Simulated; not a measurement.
Consider the cleavage of the Si–Al bond: `N[SiH2][AlH][SiH2]S` + `N[SiH](N)Cl` → `N[SiH2]N[SiH](N)Cl` + `[AlH2][SiH2]S`.

Gas-phase electronic energies from the program, PBE0-D4/def2-TZVP geometries. CCSD(T)/CBS adds triple-zeta CCSD(T) − MP2 to the extrapolated MP2 energy (def2 sets, frozen cores). Functionals use def2-TZVPP. Each species was taken in one conformer, which may not be the lowest. Close contacts that the SMILES don't draw, and that count in the energies: S···Al 2.50 Å in `N[SiH2][AlH][SiH2]S`.

`N[SiH2][AlH][SiH2]S`:

```xyz
13

N    -2.441   -1.428   -0.334
Si   -0.743   -1.231   -0.590
Al    0.334    0.006    1.224
Si    2.389    1.043    0.541
S     0.521    2.332    0.315
H    -2.979   -0.676    0.063
H    -2.994   -1.954   -0.992
H    -0.168   -2.594   -0.783
H    -0.388   -0.497   -1.859
H    -0.030    0.148    2.761
H     2.993    1.036   -0.819
H     3.243    1.895    1.413
H     0.263    1.920   -0.939
```

`N[SiH](N)Cl`:

Cartesian coordinates in Å:
```
N 1.224 0.586 0.510
Si -0.360 0.368 -0.064
N -0.488 -1.222 -0.645
Cl -1.548 0.864 1.560
H 1.432 1.271 1.217
H 2.019 0.369 -0.068
H -0.848 1.238 -1.159
H -1.232 -1.473 -1.275
H -0.200 -2.000 -0.074
```

`N[SiH2]N[SiH](N)Cl`:

```xyz
14

N    -1.913    0.453   -0.223
Si   -0.491    1.385   -0.523
N     0.817    0.799    0.434
Si    1.439   -0.794    0.496
N     0.351   -1.765   -0.361
Cl    1.695   -1.255    2.508
H    -2.357    0.506    0.682
H    -2.608    0.405   -0.953
H    -0.599    2.827   -0.160
H    -0.268    1.257   -1.985
H     1.200    1.457    1.096
H     2.793   -0.981   -0.067
H     0.584   -2.695   -0.664
H    -0.642   -1.599   -0.278
```

`[AlH2][SiH2]S`:

Cartesian coordinates in Å:
```
Al 0.466 1.702 -0.464
Si -0.426 -0.566 -0.149
S 0.616 -1.433 1.519
H 1.606 2.262 0.486
H -0.109 2.609 -1.634
H -0.237 -1.408 -1.367
H -1.895 -0.549 0.116
H -0.020 -2.617 1.494
```

```json
{"level": "PBE0-D4", "ΔE (kJ/mol)": "-41.2"}
{"level": "ωB97M-V", "ΔE (kJ/mol)": "-60.6"}
{"level": "B2PLYP", "ΔE (kJ/mol)": "-64.0"}
{"level": "PBE", "ΔE (kJ/mol)": "-29.1"}
{"level": "PBE0", "ΔE (kJ/mol)": "-39.7"}
{"level": "CCSD(T)/def2-TZVPP", "ΔE (kJ/mol)": "-61.1"}
{"level": "MP2/def2-QZVPP", "ΔE (kJ/mol)": "-66.3"}
{"level": "HF/CBS(def2)", "ΔE (kJ/mol)": "-97.8"}
```

Problem. What does CCSD(T)/CBS give? (An estimate is asked.)

Solution. The calculation gave: -60.6 kJ/mol. The listed levels differ from it by 19.4, 0.0, -3.4, 31.5, 20.9, -0.5, -5.7, -37.2 kJ/mol.

Largest T1 diagnostic among the species: 0.013.

In def2-TZVPP, CCSD(T) changes the Hartree–Fock value by +34.9 kJ/mol (the triples alone add +5.8 kJ/mol) and MP2 changes it by +30.0 kJ/mol. From PBE to PBE0 (25 % exact exchange), in def2-TZVPP and without D4, ΔE moves by −10.6 kJ/mol.

CCSD(T)/CBS has its own doubt, a few kJ/mol and more with outer-core shells, so smaller differences from it don't rank the levels.

Wall-clock times of runs on species here (8 to 14 atoms): PBE0-D4/def2-TZVPP single point (4 runs), 1.9 to 5.5 s each on 2 to 4 threads, plus one NVIDIA H100 GPU for one of the runs; B97M-V/def2-TZVPP single point (3 runs), 9 to 13 s each on 2 to 4 threads; wB97M-V/def2-TZVPP single point (4 runs), 6 to 17 s each on 2 to 4 threads, plus one NVIDIA H100 GPU for one of the runs; PBE0-D4/def2-TZVP relaxation (4 runs), 35 to 81 s each on 2 to 4 threads, plus one NVIDIA H100 GPU for one of the runs; CCSD(T)/def2-TZVPP single point (4 runs), 12 s to 3.1 min each on 2 to 4 threads, plus one NVIDIA H100 GPU for one of the runs; PBE0-D4/def2-TZVP vibrational analysis (3 runs), 91 s to 3.9 min each on 2 to 4 threads. They ran on various AMD EPYC and Arm Neoverse processors (where recorded). Some hosts and some GPUs were shared, so the times are rough. The program was a development build.
